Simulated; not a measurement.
Calculated with an electronic-structure code (gas phase, PBE0-D4/def2-TZVP geometries, no zero-point term in ΔE). CCSD(T)/CBS is the MP2 limit (def2-TZVPP, def2-QZVPP) plus CCSD(T) − MP2 in def2-TZVPP, frozen cores. DFT in def2-TZVPP. B3LYP here is the variant with VWN-RPA as its local correlation; programs differ in this. For Ge outer-core shells are correlated without core-valence functions, which leaves a few kJ/mol of doubt a bond. Scalar relativity is left out up to krypton. Each species was taken in one conformer, which may not be the lowest.

Reaction (ligand exchange at a Ge–C bond): `[GeH3][CH2]N1C=C1` + `BNC` → `B[N](C)[GeH3]` + `CN1C=C1`

Problem. Is it downhill or uphill in electronic energy at CCSD(T)/CBS, and by how much? (Best estimate.)

Solution. The calculation gave: Downhill: ΔE = -0.16 eV.

Problem. What do these levels give: PBE-D4, PBE, PBE0, B3LYP, SCS-MP2/def2-TZVPP, SCS-MP2/def2-QZVPP? (Best estimate.)

Solution. The program gave: PBE-D4 -0.10, PBE -0.09, PBE0 -0.11, B3LYP -0.13, SCS-MP2/def2-TZVPP -0.22, SCS-MP2/def2-QZVPP -0.20 eV.

Largest T1 diagnostic among the species: 0.013.

In def2-TZVPP, CCSD(T) changes the Hartree–Fock value by +0.04 eV (the triples alone add +0.00 eV) and MP2 changes it by +0.03 eV.

Wall-clock times of runs on species here: PBE0-D4/def2-TZVP vibrational analysis (3 runs), 28 to 80 s each. They ran on 2 to 4 threads of AMD EPYC 7R13 or Arm Neoverse V2, plus one NVIDIA H100 GPU for one of the runs. Shared hosts and GPUs; development build.
